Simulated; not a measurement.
**Nudged elastic band run: C3H10Si**

Input:

```yaml
crystal:
  periodic: [false, false, false]
  atoms:
    - { symbol: Si, position_ang: [-0.060447, -0.490653, -0.033154] }
    - { symbol: H, position_ang: [-0.243068, -1.988114, -0.133482] }
    - { symbol: C, position_ang: [1.393768, 0.018357, -1.134603] }
    - { symbol: H, position_ang: [2.3305, -0.485696, -0.817857] }
    - { symbol: C, position_ang: [0.297976, -0.042507, 1.771508] }
    - { symbol: C, position_ang: [-1.651556, 0.355493, -0.615008] }
    - { symbol: H, position_ang: [1.206909, -0.249056, -2.195479] }
    - { symbol: H, position_ang: [1.563596, 1.114716, -1.084824] }
    - { symbol: H, position_ang: [-0.535765, -0.350482, 2.435353] }
    - { symbol: H, position_ang: [0.437241, 1.052634, 1.887225] }
    - { symbol: H, position_ang: [1.220391, -0.541557, 2.133211] }
    - { symbol: H, position_ang: [-2.517326, 0.058412, 0.011867] }
    - { symbol: H, position_ang: [-1.886917, 0.088275, -1.665695] }
    - { symbol: H, position_ang: [-1.555503, 1.459981, -0.559362] }
basis:
  gaussian: { orbitals: def2-SVP }
hamiltonian:
  xc: pbe
  dispersion: d4
neb:
  order_check: false
  images: 7
  f_tol: 0.5
  max_iterations: 60
  final_atoms:
    - { symbol: Si, position_ang: [0.14764979, 0.48566743, -0.13278436] }
    - { symbol: H, position_ang: [0.11724625, -3.03608797, -0.04703622] }
    - { symbol: C, position_ang: [1.44336083, 0.62060422, -1.25780588] }
    - { symbol: H, position_ang: [0.43174893, -2.41280116, -0.3770125] }
    - { symbol: C, position_ang: [0.42220177, 0.34709038, 1.72269142] }
    - { symbol: C, position_ang: [-1.65667131, 0.43210509, -0.66005335] }
    - { symbol: H, position_ang: [1.2721445, 0.70409605, -2.34251104] }
    - { symbol: H, position_ang: [2.49640837, 0.65528414, -0.93627922] }
    - { symbol: H, position_ang: [0.01926311, -0.61186817, 2.11123493] }
    - { symbol: H, position_ang: [-0.08883337, 1.16778773, 2.26797314] }
    - { symbol: H, position_ang: [1.50412869, 0.39136248, 1.95768332] }
    - { symbol: H, position_ang: [-2.12629372, -0.52967096, -0.36576347] }
    - { symbol: H, position_ang: [-1.74211074, 0.54048097, -1.75906584] }
    - { symbol: H, position_ang: [-2.24044411, 1.24575277, -0.18157094] }
  initial_path:
    images:
      - { positions_ang: [[-0.060447, -0.490653, -0.033154], [-0.243068, -1.988114, -0.133482], [1.393768, 0.018357, -1.134603], [2.3305, -0.485696, -0.817857], [0.297976, -0.042507, 1.771508], [-1.651556, 0.355493, -0.615008], [1.206909, -0.249056, -2.195479], [1.563596, 1.114716, -1.084824], [-0.535765, -0.350482, 2.435353], [0.437241, 1.052634, 1.887225], [1.220391, -0.541557, 2.133211], [-2.517326, 0.058412, 0.011867], [-1.886917, 0.088275, -1.665695], [-1.555503, 1.459981, -0.559362]] }
      - { positions_ang: [[-0.05579778, -0.41128219, -0.04739813], [0.00400924, -1.94671199, -0.2234966], [1.42290189, 0.02073804, -1.1419627], [2.1277466, -0.69912426, -0.83652985], [0.28077876, -0.00320236, 1.76910915], [-1.69336332, 0.3533328, -0.59472631], [1.22730223, -0.15028919, -2.20235607], [1.73358713, 1.03343617, -1.03842458], [-0.55975227, -0.30708482, 2.4154227], [0.43510998, 1.08080806, 1.9053352], [1.18653004, -0.51848429, 2.12874992], [-2.52680833, 0.0130865, 0.03729561], [-1.92878721, 0.08318193, -1.63855515], [-1.65365796, 1.45139858, -0.53276319]] }
      - { positions_ang: [[-0.05114855, -0.33191137, -0.06164225], [0.25108648, -1.90530998, -0.31351119], [1.45203578, 0.02311908, -1.1493224], [1.92499321, -0.91255252, -0.85520269], [0.26358151, 0.03610229, 1.7667103], [-1.73517063, 0.3511726, -0.57444462], [1.24769546, -0.05152237, -2.20923314], [1.90357826, 0.95215633, -0.99202516], [-0.58373954, -0.26368763, 2.39549239], [0.43297896, 1.10898212, 1.9234454], [1.15266908, -0.49541158, 2.12428884], [-2.53629067, -0.032239, 0.06272421], [-1.97065742, 0.07808887, -1.61141531], [-1.75181292, 1.44281616, -0.50616437]] }
      - { positions_ang: [[-0.04649933, -0.25254056, -0.07588638], [0.49816372, -1.86390797, -0.40352579], [1.48116967, 0.02550013, -1.15668211], [1.72223981, -1.12598078, -0.87387554], [0.24638427, 0.07540693, 1.76431146], [-1.77697795, 0.3490124, -0.55416293], [1.2680887, 0.04724444, -2.21611021], [2.07356939, 0.8708765, -0.94562573], [-0.60772682, -0.22029045, 2.37556209], [0.43084793, 1.13715619, 1.9415556], [1.11880812, -0.47233886, 2.11982775], [-2.545773, -0.0775645, 0.08815282], [-2.01252764, 0.0729958, -1.58427546], [-1.84996789, 1.43423374, -0.47956556]] }
      - { positions_ang: [[-0.04185011, -0.17316975, -0.09013051], [0.74524096, -1.82250596, -0.49354038], [1.51030357, 0.02788117, -1.16404181], [1.51948641, -1.33940904, -0.89254838], [0.22918703, 0.11471157, 1.76191261], [-1.81878526, 0.3468522, -0.53388124], [1.28848193, 0.14601126, -2.22298728], [2.24356051, 0.78959667, -0.89922631], [-0.63171409, -0.17689327, 2.35563178], [0.42871691, 1.16533025, 1.95966579], [1.08494717, -0.44926615, 2.11536667], [-2.55525534, -0.12289, 0.11358143], [-2.05439785, 0.06790273, -1.55713562], [-1.94812285, 1.42565132, -0.45296675]] }
      - { positions_ang: [[0.00552487, -0.00846045, -0.10079397], [0.58824228, -2.12590146, -0.38191434], [1.49356788, 0.17606193, -1.18748283], [1.24755204, -1.60775707, -0.76366441], [0.27744071, 0.17280628, 1.75210731], [-1.77825677, 0.36816543, -0.56542427], [1.28439757, 0.28553245, -2.25286822], [2.30677248, 0.75601854, -0.90848954], [-0.46896979, -0.28563699, 2.29453257], [0.29932934, 1.16594462, 2.03674263], [1.18974255, -0.23910899, 2.07594583], [-2.44801493, -0.22458524, -0.0062548], [-1.97632607, 0.18604729, -1.60761817], [-2.02120316, 1.38067668, -0.3851178]] }
      - { positions_ang: [[0.05289984, 0.15624884, -0.11145743], [0.43124361, -2.42929696, -0.2702883], [1.4768322, 0.32424269, -1.21092385], [0.97561767, -1.8761051, -0.63478044], [0.3256944, 0.23090098, 1.74230202], [-1.73772828, 0.38947865, -0.59696729], [1.28031322, 0.42505365, -2.28274916], [2.36998444, 0.72244041, -0.91775276], [-0.30622549, -0.39438072, 2.23343335], [0.16994177, 1.16655899, 2.11381947], [1.29453793, -0.02895183, 2.03652499], [-2.34077453, -0.32628048, -0.12609102], [-1.89825429, 0.30419185, -1.65810073], [-2.09428348, 1.33570204, -0.31726884]] }
      - { positions_ang: [[0.10027481, 0.32095814, -0.12212089], [0.27424493, -2.73269246, -0.15866226], [1.46009651, 0.47242346, -1.23436486], [0.7036833, -2.14445313, -0.50589647], [0.37394808, 0.28899568, 1.73249672], [-1.69719979, 0.41079187, -0.62851032], [1.27622886, 0.56457485, -2.3126301], [2.43319641, 0.68886228, -0.92701599], [-0.14348119, -0.50312444, 2.17233414], [0.0405542, 1.16717336, 2.1908963], [1.39933331, 0.18120532, 1.99710415], [-2.23353412, -0.42797572, -0.24592724], [-1.82018252, 0.42233641, -1.70858328], [-2.16736379, 1.29072741, -0.24941989]] }
      - { positions_ang: [[0.14764979, 0.48566743, -0.13278436], [0.11724625, -3.03608797, -0.04703622], [1.44336083, 0.62060422, -1.25780588], [0.43174893, -2.41280116, -0.3770125], [0.42220177, 0.34709038, 1.72269142], [-1.65667131, 0.43210509, -0.66005335], [1.2721445, 0.70409605, -2.34251104], [2.49640837, 0.65528414, -0.93627922], [0.01926311, -0.61186817, 2.11123493], [-0.08883337, 1.16778773, 2.26797314], [1.50412869, 0.39136248, 1.95768332], [-2.12629372, -0.52967096, -0.36576347], [-1.74211074, 0.54048097, -1.75906584], [-2.24044411, 1.24575277, -0.18157094]] }
```

Command:

```bash
$ dft run input.yaml --threads 2 --pin off --max-ram 3072MiB --backend cpu --events-out ev --progress --plain --runs-dir out
```

Output, in part (warnings, iteration lines, the closing report on the highest movable image, with atoms numbered from 0):

```
NEB end point (image 0): max|allowed force component| = 1.961e-2 eV/Å (the criterion of neb.relax_end_points is 1.000e-1)
NEB end point (image 8): max|allowed force component| = 2.230e-2 eV/Å (the criterion of neb.relax_end_points is 1.000e-1)
NEB iter   1: max|band force component| = 4.884e0 eV/Å  barrier→ = 4.8525 eV  barrier← = 2.4118 eV  Δτ_max = 0.2000 Å  (266 SCF iters)
NEB iter   2: max|band force component| = 3.255e0 eV/Å  barrier→ = 3.7192 eV  barrier← = 1.2785 eV  Δτ_max = 0.2000 Å  (211 SCF iters)
NEB iter   3: max|band force component| = 1.354e0 eV/Å  barrier→ = 3.4675 eV  barrier← = 1.0269 eV  Δτ_max = 0.2000 Å  (205 SCF iters)
NEB iter   4: max|band force component| = 7.466e-1 eV/Å  barrier→ = 3.7432 eV  barrier← = 1.3026 eV  Δτ_max = 0.2000 Å  (197 SCF iters)
NEB iter   5: max|band force component| = 1.063e0 eV/Å  barrier→ = 3.7503 eV  barrier← = 1.3097 eV  Δτ_max = 0.0968 Å  (190 SCF iters)
NEB iter   6: max|band force component| = 7.072e-1 eV/Å  barrier→ = 3.5764 eV  barrier← = 1.1357 eV  CI = image 4  Δτ_max = 0.1021 Å  (196 SCF iters)
NEB iter   7: max|band force component| = 3.050e-1 eV/Å  barrier→ = 3.5901 eV  barrier← = 1.1495 eV  CI = image 4  Δτ_max = 0.0000 Å  (391 SCF iters)
Total energy: -11135.41854240 eV, -409.2190835754 hartree
Atom 0 at     0.110331     0.078718    -0.088294 Å, force    -0.035030    -0.130563    -0.095841 eV/Å
Atom 1 at     0.142468    -1.774113    -0.166602 Å, force    -0.054942    -0.122854     0.094152 eV/Å
Atom 2 at     1.450495     0.310824    -1.220782 Å, force    -0.079904    -0.103313     0.065206 eV/Å
Atom 3 at     0.863399    -1.294741    -0.729620 Å, force     0.005805     0.295239    -0.093243 eV/Å
Atom 4 at     0.338884     0.159364     1.773564 Å, force     0.067228     0.023589    -0.013573 eV/Å
Atom 5 at    -1.680035     0.219119    -0.637530 Å, force    -0.007163     0.082339     0.057802 eV/Å
Atom 6 at     1.258118     0.467743    -2.296654 Å, force     0.001321    -0.005891     0.083982 eV/Å
Atom 7 at     2.484765     0.481594    -0.884013 Å, force    -0.003683     0.008272     0.022194 eV/Å
Atom 8 at    -0.516454    -0.289705     2.319792 Å, force     0.043539     0.007744    -0.063349 eV/Å
Atom 9 at     0.437272     1.223258     2.081060 Å, force    -0.008411    -0.019807    -0.003088 eV/Å
Atom 10 at     1.269299    -0.364754     2.071965 Å, force    -0.009812     0.032209     0.001049 eV/Å
Atom 11 at    -2.314582    -0.492859    -0.069649 Å, force     0.007217     0.011476    -0.039438 eV/Å
Atom 12 at    -1.794309     0.025931    -1.722229 Å, force     0.019535    -0.010101     0.010535 eV/Å
Atom 13 at    -2.049852     1.249425    -0.431308 Å, force     0.054297    -0.068340    -0.026388 eV/Å
Dipole moment:    -0.295179     0.064291     0.265364 e Å
```

The forces met the threshold. The threshold of 0.5 eV/Å is loose, so the images may lie well off the minimum-energy path. Neighbouring images differ by up to 2.8 eV, so the band resolves the path poorly. The order of the stationary point at the top wasn't checked. The orbitals stay closed-shell, which can raise the energy where a bond breaks towards radicals; this wasn't checked here.

Final band (atoms are numbered from 1 in the order of the input):

| image | path coordinate (Å) | energy (kcal/mol) | Si1–H2 (Å) | C3–H4 (Å) | H2–H4 (Å) |
| --- | --- | --- | --- | --- | --- |
| 0 | 0.00 | 0.0 | 1.51 | 1.11 | 3.06 |
| 1 | 0.86 | 0.8 | 1.51 | 1.11 | 2.88 |
| 2 | 1.71 | 2.3 | 1.51 | 1.11 | 2.67 |
| 3 | 2.57 | 18.2 | 1.54 | 1.13 | 1.89 |
| 4 | 3.42 | 82.8 | 1.85 | 1.78 | 1.03 |
| 5 | 4.15 | 63.9 | 2.53 | 2.40 | 0.80 |
| 6 | 4.88 | 57.9 | 3.15 | 2.88 | 0.78 |
| 7 | 5.60 | 56.6 | 3.46 | 3.15 | 0.77 |
| 8 | 6.33 | 56.3 | 3.52 | 3.32 | 0.77 |

Time of the run: 77 s on 2 threads of Intel(R) Xeon(R) Platinum 8488C (Sapphire Rapids), on a shared host, peak memory 0.17 GiB.
